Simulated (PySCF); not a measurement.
ClH7Si3, SMILES [SiH3][SiH2][SiH2]Cl. Atoms are numbered in the order given.

```xyz
11

Si    -2.2028     0.1566     0.5104
Si    -0.2896     1.4843     0.1781
Si     1.5626     0.0422     0.1895
Cl     0.9805    -1.6513    -0.8996
H     -1.9945    -0.7142     1.7040
H     -3.4039     1.0127     0.7392
H     -2.4291    -0.6965    -0.6896
H     -0.3644     2.1881    -1.1372
H     -0.1422     2.5051     1.2604
H      1.8993    -0.3950     1.5735
H      2.7833     0.6080    -0.4492
```

Geometry optimised at B3LYP-D3(BJ)/def2-SVP. One conformer was computed; it need not be the lowest.

Level of theory: PySCF with PBE/def2-TZVP.

ESP charges are fitted to the potential on shells at 1.4 to 2.0 van der Waals radii. Atomic charges (e):

```json
[
 {"atom": "Si1", "ESP fit": "0.01", "IAO": "0.27", "meta-Löwdin": "0.19"},
 {"atom": "Si2", "ESP fit": "0.12", "IAO": "0.12", "meta-Löwdin": "0.08"},
 {"atom": "Si3", "ESP fit": "0.04", "IAO": "0.50", "meta-Löwdin": "0.41"},
 {"atom": "Cl4", "ESP fit": "-0.12", "IAO": "-0.31", "meta-Löwdin": "-0.29"},
 {"atom": "H5", "ESP fit": "-0.01", "IAO": "-0.08", "meta-Löwdin": "-0.06"},
 {"atom": "H6", "ESP fit": "-0.01", "IAO": "-0.08", "meta-Löwdin": "-0.06"},
 {"atom": "H7", "ESP fit": "0.00", "IAO": "-0.08", "meta-Löwdin": "-0.05"},
 {"atom": "H8", "ESP fit": "-0.03", "IAO": "-0.07", "meta-Löwdin": "-0.04"},
 {"atom": "H9", "ESP fit": "-0.03", "IAO": "-0.07", "meta-Löwdin": "-0.05"},
 {"atom": "H10", "ESP fit": "0.01", "IAO": "-0.10", "meta-Löwdin": "-0.07"},
 {"atom": "H11", "ESP fit": "0.01", "IAO": "-0.09", "meta-Löwdin": "-0.06"}
]
```

Computed Mayer and Wiberg (Löwdin basis) orders of the bonds:
```json
[
 {"bond": "Si1–Si2", "Mayer": "0.96", "Wiberg": "1.17"},
 {"bond": "Si2–Si3", "Mayer": "0.94", "Wiberg": "1.15"},
 {"bond": "Si3–Cl4", "Mayer": "1.13", "Wiberg": "1.79"},
 {"bond": "Si1–H5", "Mayer": "0.93", "Wiberg": "0.96"},
 {"bond": "Si1–H6", "Mayer": "0.94", "Wiberg": "0.96"},
 {"bond": "Si1–H7", "Mayer": "0.94", "Wiberg": "0.96"},
 {"bond": "Si2–H8", "Mayer": "0.92", "Wiberg": "0.92"},
 {"bond": "Si2–H9", "Mayer": "0.92", "Wiberg": "0.92"},
 {"bond": "Si3–H10", "Mayer": "0.92", "Wiberg": "0.94"},
 {"bond": "Si3–H11", "Mayer": "0.92", "Wiberg": "0.94"}
]
```
